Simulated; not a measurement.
Results of a calculation; reference values are marked as such.
Ionisation ladder of nobelium, from No XXIII to No XLIV. Each ion is in the ground configuration listed by NIST, and IE = E(next ion) - E(this ion). Code: a radial shooting solver on a logarithmic mesh with Libxc functionals. Model: Dirac Kohn-Sham, exchange-only PBE, spin-unpolarised, spherical densities, finite nucleus; open shells fill j = l - 1/2 first; Fermi nuclear charge, rms radius 5.9 fm (estimated from 0.836 A^(1/3) + 0.57 fm).

\begin{tabular}{lrrrrrrrrr}
species & configuration & E (hartree) & IE, Delta-SCF (eV) & -e(HOMO) (eV) & HOMO & <r> HOMO (bohr) & IE, NIST (eV) & kind & error (eV) \\ \hline
No XXIII & [Hg] & -36589.3781 & 500.96 & 489.18 & 6s1/2 & 0.970 & 496 & theory & +5.0 \\
No XXIV & [Xe] 4f14 5d10 6s1 & -36570.9682 & 524.68 & 512.78 & 6s1/2 & 0.962 & 520 & theory & +4.7 \\
No XXV & [Xe] 4f14 5d10 & -36551.6865 & 699.96 & 683.00 & 5d5/2 & 0.662 & 701 & theory & -1.0 \\
No XXVI & [Xe] 4f14 5d9 & -36525.9636 & 734.13 & 716.98 & 5d5/2 & 0.657 & 734 & theory & +0.1 \\
No XXVII & [Xe] 4f14 5d8 & -36498.9847 & 768.69 & 751.35 & 5d5/2 & 0.652 & 768 & theory & +0.7 \\
No XXVIII & [Xe] 4f14 5d7 & -36470.7357 & 803.63 & 786.10 & 5d5/2 & 0.646 & 805 & theory & -1.4 \\
No XXIX & [Xe] 4f14 5d6 & -36441.2029 & 838.93 & 821.22 & 5d5/2 & 0.641 & 840 & theory & -1.1 \\
No XXX & [Xe] 4f14 5d5 & -36410.3729 & 874.58 & 856.70 & 5d5/2 & 0.637 & 875 & theory & -0.4 \\
No XXXI & [Xe] 4f14 5d4 & -36378.2325 & 933.58 & 915.07 & 5d3/2 & 0.616 & 934 & theory & -0.4 \\
No XXXII & [Xe] 4f14 5d3 & -36343.9241 & 970.82 & 952.14 & 5d3/2 & 0.611 & 969 & theory & +1.8 \\
No XXXIII & [Xe] 4f14 5d2 & -36308.2471 & 1008.4 & 989.56 & 5d3/2 & 0.606 & 1010 & theory & -1.6 \\
No XXXIV & [Xe] 4f14 5d1 & -36271.1889 & 1046.3 & 1027.3 & 5d3/2 & 0.602 & 1045 & theory & +1.3 \\
No XXXV & [Xe] 4f14 & -36232.7372 & 1219.0 & 1199.3 & 5p3/2 & 0.580 & 1220 & theory & -1.0 \\
No XXXVI & [Kr] 4d10 4f14 5s2 5p5 & -36187.9402 & 1258.6 & 1238.7 & 5p3/2 & 0.577 & 1260 & theory & -1.4 \\
No XXXVII & [Kr] 4d10 4f14 5s2 5p4 & -36141.6880 & 1298.4 & 1278.5 & 5p3/2 & 0.573 & 1300 & theory & -1.6 \\
No XXXVIII & [Kr] 4d10 4f14 5s2 5p3 & -36093.9718 & 1338.5 & 1318.4 & 5p3/2 & 0.570 & 1350 & theory & -11.5 \\
No XXXIX & [Kr] 4d10 4f14 5s2 5p2 & -36044.7828 & 1526.3 & 1504.0 & 5p1/2 & 0.513 & 1500 & theory & +26.3 \\
No XL & [Kr] 4d10 4f14 5s2 5p1 & -35988.6908 & 1571.2 & 1548.7 & 5p1/2 & 0.510 & 1550 & theory & +21.2 \\
No XLI & [Kr] 4d10 4f14 5s2 & -35930.9495 & 1704.8 & 1681.9 & 5s1/2 & 0.502 & 1680 & theory & +24.8 \\
No XLII & [Kr] 4d10 4f14 5s1 & -35868.2983 & 1750.8 & 1727.8 & 5s1/2 & 0.499 & 1730 & theory & +20.8 \\
No XLIII & [Kr] 4d10 4f14 & -35803.9574 & 2076.8 & 2038.2 & 4f7/2 & 0.283 & 1920 & theory & +156.8 \\
No XLIV & [Kr] 4d10 4f13 & -35727.6367 & 2154.7 & 2115.5 & 4f7/2 & 0.281 & 2010 & theory & +144.7 \\
\end{tabular}

Reference values: NIST Atomic Spectra Database (exp. = measured, semi-emp. = semi-empirical, theory = theoretical value adopted there). The ionisation energy per charge of the ion left behind rises most, in proportion, at No XXV ([Xe] 4f14 5d10), from 21.862 to 27.998 eV. Spin polarisation and multiplet splitting are left out, so open shells lie too high by an amount that depends on their filling.

Beside tabulated values, note that spin-unpolarised runs miss the spin-polarisation part of the exchange energy of open shells.

Time and hardware: 23 timed runs behind this needed 0.11 to 0.18 s of wall time each (median 0.15 s), on one thread (processor not recorded).
